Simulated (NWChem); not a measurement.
System: C$_{2}$H$_{10}$BP; SMILES of its parts CBC.P

```xyz
14

B      0.4492     0.5781     0.0000
H      1.6741     0.4225     0.0000
C     -0.1228     1.2111     1.3751
H      0.2082     2.2631     1.4266
H      0.2458     0.7272     2.2955
H     -1.2257     1.2320     1.4255
C     -0.1228     1.2111    -1.3751
H      0.2082     2.2631    -1.4266
H     -1.2257     1.2320    -1.4255
H      0.2458     0.7272    -2.2955
P     -0.0275    -1.3511     0.0000
H      0.4480    -2.1304    -1.0840
H     -1.3874    -1.7640     0.0000
H      0.4480    -2.1304     1.0840
```
Atoms are numbered in this order, from 1.

Computed with NWChem. Medium grid unless said otherwise, to which SCAN and Minnesota functionals are sensitive. Structure relaxed at the PBE0/def2-SVP level. Not confirmed as a minimum by frequencies. Total energies of different functionals are on different scales.

| level | energy (Ha) | highest occupied level (eV) | orbital gap (eV) | dipole (D) |
|---|---|---|---|---|
| B3LYP/def2-SVP | -448.2653 | -7.47 | ___ | 3.67 |
| PBE/def2-SVP | -447.9021 | -6.35 | 6.12 | 3.53 |
| B97-2/def2-SVP | -448.2289 | -7.43 | 8.06 | 3.69 |
| r2SCAN0/def2-SVP | -448.1296 | -7.85 | 8.74 | 3.75 |
| M05-2X/def2-SVP | -448.1946 | -8.93 | 10.77 | 3.81 |
| B97-D/def2-SVP | -448.1754 | -6.38 | 6.22 | 3.54 |
| N12/def2-SVP | -448.1932 | -6.21 | 6.10 | 3.58 |
| LDA (Slater exchange, PW92)/def2-SVP | -445.8678 | -6.34 | 6.02 | 3.56 |
| SCAN/def2-SVP | -448.2044 | -6.68 | 6.75 | 3.65 |

### Question
What belongs in the gaps?

### Answer

- B3LYP/def2-SVP, orbital gap (eV): 7.95
